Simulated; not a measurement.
Correlation energies from several functionals, in hartree. Species: Cs [Xe] 6s1; Mc [Rn] 5f14 6d10 7s2 7p3. Calculated with a radial shooting solver on a logarithmic mesh with Libxc functionals: non-relativistic Kohn-Sham, exchange-only LDA, spin-polarised, spherical densities, point nucleus. Every spin shell is full or empty, so the densities are truly spherical. Functionals are evaluated on that one density, not self-consistently.

| functional | Cs | Mc |
|---|---|---|
| PW92 | -5.2552 | -12.514 |
| PZ | -5.2559 | -12.531 |
| Wigner | -2.9006 | -6.1763 |
| PBE | -2.9523 | -7.6138 |
| AM05 | -4.9014 | -11.881 |
| OP (B88) | -2.6979 | -6.3040 |
| TPSS | -2.9525 | -7.6055 |
| revTPSS | -2.9882 | -7.6583 |
| B95 | -3.6103 | -9.5371 |

Of two timed runs behind this, the shorter took 0.22 s of wall time and the longer 0.34 s, on one thread (processor not recorded).
